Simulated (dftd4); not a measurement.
dftd4 was given this input:
```
$ dftd4 mol.xyz --func hf --charge -1 --json dftd4.json --noedisp --property

# file mol.xyz
6

C      0.00179213    -0.00082963     0.34805219
C      0.00811735    -0.00375776     1.57647903
C     -0.00588691     0.00272522    -1.14330257
H      0.03963094     1.02847941    -1.56026013
H      0.85557099    -0.54993143    -1.56822380
H     -0.91933737    -0.46737496    -1.55888795
```

Question: What is the computed partial charges in atom order (D4 for hf (dftd4))?

Answer: C1 -0.23, C2 -0.45, C3 -0.32, H4 0.00, H5 0.00, H6 0.00

Question: What dispersion energy does D4 for hf give?

Answer: -9.01 kcal/mol
